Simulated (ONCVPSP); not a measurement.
**Pseudopotential generation for copper (Cu): ONCV, PBE, scalar-relativistic.**

copper (Cu), optimised norm-conserving Vanderbilt (ONCV), made with ONCVPSP 4.0.1 (PBE, scalar-relativistic). Core [Ne], reference 3s2 3p6 3d10 4s1. Waves: 3s+4s: rc 1.25 bohr, ncon 4, nbas 7, qcut 10.7 1/bohr, 2 projectors; 3p: rc 0.80 bohr, ncon 3, nbas 8, qcut 9.6 1/bohr, 2 projectors, debl 3.2 Ha; 3d: rc 1.65 bohr, ncon 4, nbas 9, qcut 7.7 1/bohr, 2 projectors, debl 0.8 Ha. Local part: polynomial inside 0.60 bohr (lpopt 5, dvloc0 0 Ha). Core correction: none.

All-electron outer shells of the reference configuration (PBE, scalar-relativistic, ld1.x):

```
shell  level (eV)  outermost node (bohr)  outermost maximum (bohr)
   2p     -916.98                      –                      0.16
   3s     -114.70                   0.29                      0.61
   3p      -72.14                   0.26                      0.62
   3d       -5.04                      –                      0.60
   4s       -4.61                   0.89                      2.27
```

What the tests gave:

| Item | Value |
| --- | --- |
| Cutoffs needed | 42 Ha and 106 Ha (the cutoffs (Ha) at which the residual kinetic energy of the hardest occupied pseudo-wave falls to 1 and 0.1 mHa per electron) |
| Ghost test | no bound ghost flagged; GHOST(+) flagged for s at 376.0 eV |
| Configuration tests | 1 of 4 tests not solved or not reliable |

Generation and tests took about 4.2 s on one core of a shared server CPU.
